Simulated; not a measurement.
Input (RI-MP2/cc-pVQZ):
A basis named .json is the Basis Set Exchange file of that set.

Input:
```yaml
crystal:
  periodic: [false, false, false]
  atoms:
    - {symbol: Ge, position_ang: [-0.00636411, -0.01788243, 1.10493422]}
    - {symbol: Br, position_ang: [1.08381413, -1.62619655, -0.52533801]}
    - {symbol: Br, position_ang: [-1.07799552, 1.64254620, -0.48488756]}
basis:
  gaussian:
    orbitals: cc-pVQZ
    fitting: {mean_field: def2-universal-jkfit, correlation: cc-pVQZ-RIFIT.json}
total_charge: -1
magnetization: {spin_polarized: true, initial_magnetization: 1}
correlation: {method: mp2, electrons: outside_noble_gas}
```

Output:

```
Functional definition: HF
integrals: 0.30 GiB planned
798 factors; integrals over basis functions are off by at most 3.4e-1 eV
678 factors; integrals over basis functions are off by at most 1.4e2 eV
mean field: 1.33 GiB planned
mean field evaluation 1: about -196478.6107 eV, gradient 9.9e0 eV
mean field evaluation 2: about -196479.2611 eV, gradient 5.8e0 eV
mean field evaluation 4: about -196479.4733 eV, gradient 7.2e-1 eV
mean field evaluation 8: about -196479.4859 eV, gradient 2.2e-6 eV
mean field -196479.48585282 eV, -7220.4879265124 hartree, gradient 2.2e-6 eV, S^2 0.771534; 0 other end points of the search recorded, 0 dependent functions left out
42 core orbitals not correlated
reference -196479.48585282 eV, -7220.4879265124 hartree; 10, 9 occupied and 152, 153 virtual orbitals, 678 factors
second order -12.33062588 eV of doubles, -0.00000000 eV of singles
Total energy: -196491.81647870 eV, -7220.9410686554 hartree
```
